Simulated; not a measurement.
A set of 12 reactions (group exchange), with CCSD(T)/CBS values in kJ/mol:

| reaction | ΔE |
| --- | --- |
| `BC([SiH3])=S` + `CCBr` → `BC(C)Br` + `[SiH3]C=S` | 20.2 |
| `NB[Se][SiH3]` + CH₃NH₂ → `NC[Se][SiH3]` + `BN` | 95.1 |
| `[SiH3][NH][SbH2]` + `B[SiH2]OC` → `B[SiH2]OC[SiH3]` + `[NH2][SbH2]` | 77.4 |
| `[BH2][GeH]([CH3])[OH]` + CH₄ → `[BH2][GeH]([CH3])[CH3]` + H₂O | 43.9 |
| `[OH][GeH2][SeH]` + `BCN=C` → `BC/N=C/[SeH]` + `[OH][GeH3]` | 97.3 |
| `C[Se][AlH2]` + CH₄ → `C[Se]C` + `[AlH3]` | 176.4 |
| `CC(C)[O][MgH]` + `C=CCC` → `C[CH2][MgH]` + `C=COC(C)C` | 180.7 |
| `C[Se][AlH2]` + `[InH3]` → `C[Se][InH2]` + `[AlH3]` | 4.2 |
| `C[Si](N)(F)P` + CH₄ → `C[Si](C)(N)F` + PH₃ | 20.3 |
| `[SiH3][CH2][Zn][GaH2]` + `C=CCF` → `[F][Zn][CH2][SiH3]` + `C=C[CH2][GaH2]` | -134.1 |
| `O[SiH2]PS` + `[GaH3]` → `S[PH][GaH2]` + `O[SiH3]` | -44.0 |
| `C[O][GaH][SeH]` + `[OH][GeH3]` → `[OH][GeH2][SeH]` + `C[O][GaH2]` | 41.2 |

Calculated with an electronic-structure code (gas phase, PBE0-D4/def2-TZVP geometries, no zero-point term in ΔE). CBS: MP2 limit from def2 TZ/QZ plus the TZ coupled-cluster correction, frozen cores. This one scheme is used for every species. DFT in def2-TZVPP. B3LYP here is the variant with VWN-RPA as its local correlation; programs differ in this. Elements past krypton have def2 core potentials. For Br, Ga, Ge, In, Mg, Sb, Se outer-core shells are correlated without core-valence functions, which leaves a few kJ/mol of doubt a bond. Scalar relativity is left out up to krypton. One conformer a species, not always the lowest. Close contacts that the SMILES don't draw, and that count in the energies: S···B 2.10 Å in `BC([SiH3])=S`; Br···B 2.28 Å in `BC(C)Br`; Ga···S 2.53 Å in `S[PH][GaH2]`.

Q: Give the mean, mean absolute and largest difference (level minus CCSD(T)/CBS, kJ/mol) for: PBE-D4, r2SCAN-D4, B3LYP-D4, ωB97X-V, B2PLYP, PBE, r2SCAN, B3LYP, HF/def2-TZVPP, CCSD(T)/def2-TZVPP, HF/def2-QZVPP, MP2/def2-QZVPP, SCS-MP2/def2-QZVPP, HF/CBS(def2). (Best estimate.)

A: The calculation gave: 
```csv
level,mean,mean absolute,largest
PBE-D4,-0.7,8.8,-25.5
r2SCAN-D4,1.7,6.0,-12.2
B3LYP-D4,1.9,6.8,23.5
ωB97X-V,1.3,6.9,17.6
B2PLYP,1.6,4.5,13.8
PBE,-0.1,8.9,-24.2
r2SCAN,1.9,6.0,12.2
B3LYP,2.7,7.3,30.5
HF/def2-TZVPP,8.9,12.4,51.0
CCSD(T)/def2-TZVPP,-0.7,3.2,-7.9
HF/def2-QZVPP,8.8,12.5,45.6
MP2/def2-QZVPP,-1.1,3.4,-21.4
SCS-MP2/def2-QZVPP,0.1,3.3,6.2
HF/CBS(def2),8.8,12.5,44.8
```

The largest T1 diagnostic in the set is 0.020, for `BC([SiH3])=S` (customary mark 0.02).

CCSD(T)/CBS is a level of theory with its own doubt, and the functionals carry their triple-zeta basis error, so these figures describe this set and don't rank the functionals.

Wall-clock times of runs on species here (3 to 16 atoms): PBE-D4/def2-TZVPP single point (42 runs), 0.25 to 10 s each on 2 to 4 threads, plus one NVIDIA H100 GPU for 2 of the runs; r2SCAN-D4/def2-TZVPP single point (42 runs), 0.45 to 18 s each on 2 to 4 threads, plus one NVIDIA H100 GPU for 2 of the runs; PBE0-D4/def2-TZVP relaxation (42 runs), 0.8 s to 6.5 min each on 2 to 4 threads, plus one NVIDIA H100 GPU for 2 of the runs; PBE0-D4/def2-TZVP vibrational analysis (34 runs), 0.8 s to 7.5 min each on 2 to 4 threads, plus one NVIDIA H100 GPU for 2 of the runs. They ran on various AMD EPYC, Arm Neoverse and Intel Xeon processors (where recorded). Some hosts and some GPUs were shared with other jobs. The program was a development build.
